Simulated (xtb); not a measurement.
xtb input (GFN-FF):

```bash
xtb mol.xyz --gfnff --opt tight --chrg 0 --uhf 1
```
mol.xyz:
```
4

Ge    -0.08275598     0.53781547     0.33165785
Cl     1.82797786    -0.31650379    -0.26015654
Cl    -1.66244819    -0.72097814    -0.47520065
H     -0.16581297     0.42709784     1.88802085
```

Output:

```
-----------------------------------------------------------
     |                   =====================                   |
     |                           x T B                           |
     |                   =====================                   |
     |                         S. Grimme                         |
     |          Mulliken Center for Theoretical Chemistry        |
     |                    University of Bonn                     |
      -----------------------------------------------------------

   xtb is free software: you can redistribute it and/or modify it under
   the terms of the GNU Lesser General Public License as published by
   the Free Software Foundation, either version 3 of the License, or
   (at your option) any later version.

   xtb is distributed in the hope that it will be useful,
   but WITHOUT ANY WARRANTY; without even the implied warranty of
   MERCHANTABILITY or FITNESS FOR A PARTICULAR PURPOSE.  See the
   GNU Lesser General Public License for more details.

   Cite this work as:
   * C. Bannwarth, E. Caldeweyher, S. Ehlert, A. Hansen, P. Pracht,
     J. Seibert, S. Spicher, S. Grimme, WIREs Comput. Mol. Sci., 2020, 11,
     e01493. DOI: 10.1002/wcms.1493

   for GFN2-xTB:
   * C. Bannwarth, S. Ehlert and S. Grimme., J. Chem. Theory Comput., 2019,
     15, 1652-1671. DOI: 10.1021/acs.jctc.8b01176
   for GFN1-xTB:
   * S. Grimme, C. Bannwarth, P. Shushkov, J. Chem. Theory Comput., 2017,
     13, 1989-2009. DOI: 10.1021/acs.jctc.7b00118
   for GFN0-xTB:
   * P. Pracht, E. Caldeweyher, S. Ehlert, S. Grimme, ChemRxiv, 2019, preprint.
     DOI: 10.26434/chemrxiv.8326202.v1
   for GFN-FF:
   * S. Spicher and S. Grimme, Angew. Chem. Int. Ed., 2020, 59, 15665-15673.
     DOI: 10.1002/anie.202004239

   for ALPB and GBSA implicit solvation:
   * S. Ehlert, M. Stahn, S. Spicher, S. Grimme, J. Chem. Theory Comput.,
     2021, 17, 4250-4261. DOI: 10.1021/acs.jctc.1c00471

   for ddCOSMO and CPCM-X implicit solvation:
   * M. Stahn, S. Ehlert, S. Grimme, J. Phys. Chem. A,
     2023, XX, XXXX-XXXX. DOI: 10.1021/acs.jpca.3c04382

   for DFT-D4:
   * E. Caldeweyher, C. Bannwarth and S. Grimme, J. Chem. Phys., 2017,
     147, 034112. DOI: 10.1063/1.4993215
   * E. Caldeweyher, S. Ehlert, A. Hansen, H. Neugebauer, S. Spicher,
     C. Bannwarth and S. Grimme, J. Chem. Phys., 2019, 150, 154122.
     DOI: 10.1063/1.5090222
   * E. Caldeweyher, J.-M. Mewes, S. Ehlert and S. Grimme, Phys. Chem. Chem. Phys.
     2020, 22, 8499-8512. DOI: 10.1039/D0CP00502A

   for sTDA-xTB:
   * S. Grimme and C. Bannwarth, J. Chem. Phys., 2016, 145, 054103.
     DOI: 10.1063/1.4959605

   in the mass-spec context:
   * V. Asgeirsson, C. Bauer and S. Grimme, Chem. Sci., 2017, 8, 4879.
[...]
   maximum displ.:     0.0004207 α      in ANC's #2, #1, #6, ...

   *** GEOMETRY OPTIMIZATION CONVERGED AFTER 10 ITERATIONS ***

------------------------------------------------------------------------
 total energy gain   :        -0.0300292 Eh      -18.8436 kcal/mol
 total RMSD          :         0.6065072 a0        0.3209 Å
 total power (kW/mol):        -7.8841730 (step)********** (real)
------------------------------------------------------------------------

 ANCopt (total)                0 d,  0 h,  0 min,  0.002 sec
 optimizer setup                ...        0 min,  0.000 sec (  6.450%)
 model hessian                  ...        0 min,  0.000 sec (  7.474%)
 ANC generation                 ...        0 min,  0.000 sec (  8.207%)
 coordinate transformation      ...        0 min,  0.000 sec (  2.172%)
 single point calculation       ...        0 min,  0.000 sec ( 21.986%)
 optimization log               ...        0 min,  0.000 sec ( 14.183%)
 hessian update                 ...        0 min,  0.000 sec (  1.266%)
 rational function              ...        0 min,  0.000 sec ( 16.581%)

================
 final structure:
================
4
 xtb: 6.7.1 (edcfbbe)
Ge          -0.11548896590411        0.85691870881159        0.26275561231765
Cl           1.58850508791231       -0.38519666578991       -0.10405353528623
Cl          -1.43434356947208       -0.73548764284987       -0.29029034947346
H           -0.12171183253613        0.19119697982819        1.61590978244204

 Bond Distances (Angstroems)
 ---------------------------
Ge1-Cl2=2.1403       Ge1-Cl3=2.1403       Ge1-H4=1.5081        Cl2-Ge1=2.1403       Cl3-Ge1=2.1403       H4-Ge1=1.5081
 Ge H  Rav=1.5081 sigma=0.0000  Rmin=1.5081  Rmax=1.5081     1
 Ge Cl Rav=2.1403 sigma=0.0000  Rmin=2.1403  Rmax=2.1403     2

 selected bond angles (degree)
 --------------------
Cl3-Ge1-Cl2= 90.83             H4-Ge1-Cl2= 84.31              H4-Ge1-Cl3= 84.31

 selected dihedral angles (degree)
 ---------------------------------

           -------------------------------------------------
          |                Final Singlepoint                |
           -------------------------------------------------
         :::::::::::::::::::::::::::::::::::::::::::::::::::::
         ::                     SUMMARY                     ::
         :::::::::::::::::::::::::::::::::::::::::::::::::::::
         :: total energy              -0.174572512339 Eh    ::
         :: gradient norm              0.000025557296 Eh/a0 ::
         ::.................................................::
         :: bond energy               -0.169992478768 Eh    ::
         :: angle energy               0.000121849624 Eh    ::
         :: torsion energy             0.000000000000 Eh    ::
         :: repulsion energy           0.016398819654 Eh    ::
         :: electrostat energy        -0.019124645415 Eh    ::
         :: dispersion energy         -0.001976057435 Eh    ::
         :: HB energy                  0.000000000000 Eh    ::
         :: XB energy                  0.000000000000 Eh    ::
         :: bonded atm energy          0.000000000000 Eh    ::
         :: external energy            0.000000000000 Eh    ::
         :: add. restraining           0.000000000000 Eh    ::
         :: total charge              -0.000000000000 e     ::
         :::::::::::::::::::::::::::::::::::::::::::::::::::::

           -------------------------------------------------
          |                Property Printout                |
           -------------------------------------------------

molecular dipole:
                 x           y           z       tot (Debye)
 q only:       -0.109       0.758       0.336       2.126
           -------------------------------------------------
          |                Geometry Summary                 |
           -------------------------------------------------

      molecular mass/u    :      144.5413661
   center of mass at/Å    :       -0.0210658       0.1570282       0.0465707
  moments of inertia/u·Å² :        0.8349716E+02   0.1669906E+03   0.2460417E+03
rotational constants/cm⁻¹ :        0.2018947E+00   0.1009496E+00   0.6851534E-01

 * 3 selected distances

     #   Z          #   Z                                           value/Å
     1  32 Ge       2  17 Cl                                      2.1403262 (max)
     1  32 Ge       3  17 Cl                                      2.1403262
     1  32 Ge       4   1 H                                       1.5080619 (min)

 * 2 distinct bonds (by element types)

   Z      Z             #   av. dist./Å        max./Å        min./Å
   1 H   32 Ge          1     1.5080619     1.5080619     1.5080619
  17 Cl  32 Ge          2     2.1403262     2.1403262     2.1403262

optimized geometry written to: xtbopt.xyz

           -------------------------------------------------
          | TOTAL ENERGY               -0.174572512339 Eh   |
          | GRADIENT NORM               0.000025557296 Eh/α |
           -------------------------------------------------
########################################################################
[WARNING] Runtime exception occurred
-1- gfnff_setup: Could not read topology file.
########################################################################

------------------------------------------------------------------------
------------------------------------------------------------------------
 total:
Note: The following floating-point exceptions are signalling: IEEE_UNDERFLOW_FLAG IEEE_DENORMAL
normal termination of xtb
 SCF:
 ANC optimizer:
```
